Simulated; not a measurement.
Reactions of C₂H₄F₂Ge, SMILES `FC=[CH][GeH2][F]`.

Program: an electronic-structure code. Geometries: PBE0-D4/def2-TZVP. ΔE: electronic, gas phase. CBS: MP2 limit from def2 TZ/QZ plus the TZ coupled-cluster correction, frozen cores. This one scheme is used for every species. Double bonds are as drawn, so ΔE can hold a change between cis and trans. Functionals use def2-TZVPP. B3LYP here is the variant with VWN-RPA as its local correlation; programs differ in this. def2 core potentials past Kr. For Br, Ga, Ge, In outer-core shells are correlated without core-valence functions, which leaves a few kJ/mol of doubt a bond. Scalar relativity is left out up to krypton. Each species was taken in one conformer, which may not be the lowest.

```json
{"reaction": "`F/C=[CH]\\[GeH2][F]` + H–F → `[F][GeH2][F]` + `C=CF`", "B3LYP-D4 (kcal/mol)": "-17.9", "CCSD(T)/CBS(def2) (kcal/mol)": "-15.4"}
{"reaction": "`F/C=[CH]\\[GeH2][F]` + `BO` → `B[O][GeH2][F]` + `C=CF`", "B3LYP-D4 (kcal/mol)": "-9.4", "CCSD(T)/CBS(def2) (kcal/mol)": "-9.0"}
{"reaction": "`F/C=[CH]\\[GeH2][F]` + H₂S → `[F][GeH2][SH]` + `C=CF`", "B3LYP-D4 (kcal/mol)": "-13.4", "CCSD(T)/CBS(def2) (kcal/mol)": "-12.5"}
{"reaction": "`F/C=[CH]\\[GeH2][F]` + `N#[C][GaH][F]` → `F/C=[CH]/[GeH3]` + `N#[C][Ga]([F])[F]`", "B3LYP-D4 (kcal/mol)": "-0.2", "CCSD(T)/CBS(def2) (kcal/mol)": "-1.5"}
{"reaction": "`F/C=[CH]\\[GeH2][F]` + `C=[CH][AlH][NH2]` → `[NH2][AlH][GeH2][F]` + `C=C/C=C\\F`", "B3LYP-D4 (kcal/mol)": "-6.3", "CCSD(T)/CBS(def2) (kcal/mol)": "-3.6"}
{"reaction": "`F/C=[CH]\\[GeH2][F]` + `FBS` → `F[BH][GeH2][F]` + `F/C=C\\S`", "B3LYP-D4 (kcal/mol)": "33.2", "CCSD(T)/CBS(def2) (kcal/mol)": "34.7"}
{"reaction": "`F/C=[CH]\\[GeH2][F]` + H–F → `F/C=C/F` + `[F][GeH3]`", "B3LYP-D4 (kcal/mol)": "21.5", "CCSD(T)/CBS(def2) (kcal/mol)": "26.3"}
{"reaction": "`F/C=[CH]\\[GeH2][F]` + `C[CH2][GeH3]` → `[F][GeH2][CH2][GeH3]` + `C/C=C\\F`", "B3LYP-D4 (kcal/mol)": "-4.2", "CCSD(T)/CBS(def2) (kcal/mol)": "-4.9"}
{"reaction": "`F/C=[CH]\\[GeH2][F]` + `[OH][InH2]` → `[F][GeH2][InH2]` + `O/C=C\\F`", "B3LYP-D4 (kcal/mol)": "12.9", "CCSD(T)/CBS(def2) (kcal/mol)": "17.2"}
{"reaction": "`F/C=[CH]\\[GeH2][F]` + HBr → `F/C=C/Br` + `[F][GeH3]`", "B3LYP-D4 (kcal/mol)": "15.0", "CCSD(T)/CBS(def2) (kcal/mol)": "16.5"}
```

Largest T1 diagnostic: 0.017, for `[OH][InH2]`.

Wall times of runs on species here (2 to 11 atoms): PBE0-D4/def2-TZVPP single point (27 runs), 0.15 to 6 s each on 2 to 4 threads; B3LYP-D4/def2-TZVPP single point (27 runs), 0.25 to 9 s each on 2 to 4 threads; CCSD(T)/def2-TZVPP single point (27 runs), 0.25 s to 3 min each on 2 to 4 threads, plus one NVIDIA H100 GPU for 2 of the runs; PBE0-D4/def2-TZVP vibrational analysis (22 runs), 1.2 s to 2.6 min each on 2 to 4 threads, plus one NVIDIA H100 GPU for one of the runs. They ran on various AMD EPYC, Arm Neoverse and Intel Xeon processors (where recorded). Some hosts and some GPUs were shared with other jobs. The program was a development build.
